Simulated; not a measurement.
All-electron atom: Fr III in [Xe] 4f14 5d10 6s1 6p5 7s1 (not the ground configuration). Calculated with a radial shooting solver on a logarithmic mesh with Libxc functionals: Dirac Kohn-Sham, HCTH/407, spin-unpolarised, spherical densities, finite nucleus; open shells fill j = l - 1/2 first; Fermi nuclear charge, rms radius 5.6951 fm.

Radial electron density D(r) = 4 pi r^2 rho(r):

```
   r/bohr * D(r) (the largest magnitude, 165, reaches the edge; | marks zero)
 0.001761 |           *
  0.00205 |             *
 0.002406 |                *
 0.002823 |                    *
 0.003313 |                       *
 0.003888 |                           *
 0.004527 |                               *
 0.005312 |                                   *
 0.006234 |                                      *
 0.007315 |                                         *
 0.008516 |                                          *
 0.009994 |                                           *
  0.01173 |                                          *
  0.01376 |                                        *
  0.01615 |                                       *
   0.0188 |                                      *
  0.02206 |                                      *
  0.02589 |                                         *
  0.03039 |                                             *
  0.03566 |                                                  *
  0.04151 |                                                      *
  0.04871 |                                                      *
  0.05717 |                                                   *
  0.06709 |                                              *
  0.07873 |                                           *
  0.09165 |                                             *
   0.1076 |                                                 *
   0.1262 |                                                    *
   0.1481 |                                                 *
   0.1738 |                                        *
   0.2023 |                                *
   0.2375 |                               *
   0.2787 |                                  *
    0.327 |                                    *
   0.3837 |                               *
   0.4467 |                       *
   0.5243 |               *
   0.6152 |           *
    0.722 |          *
   0.8472 |         *
   0.9863 |      *
    1.157 |    *
    1.358 |  *
    1.594 | *
    1.856 | *
    2.178 |*
    2.555 |*
    2.999 *
    3.519 *
    4.097 *
    4.808 *
    5.642 *
    6.621 *
     7.77 *
    9.045 *
    10.61 *
```

D(r) has 4 maxima, at r = 0.00976, 0.0457, 0.126, 0.319 bohr, and minima at 0.0196, 0.0806, 0.228 bohr, inside which lie 2.05, 10.97, 30.18 electrons.

The run behind this took 0.22 s of wall time on one thread (processor not recorded).
